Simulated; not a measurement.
The input:
Input:
```yaml
crystal:
  periodic: [false, false, false]
  atoms:
    - {symbol: Si, position_ang: [1.57720490, -0.21844012, 0.33719565]}
    - {symbol: N, position_ang: [-0.03462093, -0.41558879, -0.33441382]}
    - {symbol: Si, position_ang: [-1.55864659, 0.44121370, -0.15793536]}
    - {symbol: H, position_ang: [2.43384184, -0.15398708, -0.86251371]}
    - {symbol: H, position_ang: [1.53144398, 0.95247478, 1.19537894]}
    - {symbol: H, position_ang: [1.82435616, -1.52111277, 0.98754272]}
    - {symbol: H, position_ang: [-0.10026846, -1.20362026, -0.96852287]}
    - {symbol: H, position_ang: [-2.49882484, -0.62606735, 0.23482359]}
    - {symbol: H, position_ang: [-1.88220977, 0.82663940, -1.54636792]}
    - {symbol: H, position_ang: [-1.32580884, 1.51596464, 0.79091202]}
basis:
  gaussian:
    orbitals: aug-pcseg-1.json
hamiltonian:
  xc: blyp
total_charge: 1
magnetization: {spin_polarized: true, initial_magnetization: 1}
```
The basis file holds aug-pcseg-1 in the JSON format of the Basis Set Exchange.

Task: What number of basis functions does BLYP/aug-pcseg-1 give?

Result: 140

Task: Give the total energy at the level BLYP/aug-pcseg-1.

Result: -637.5809 Eh

Task: What is the computed <S^2> (BLYP/aug-pcseg-1)?

Result: 0.754
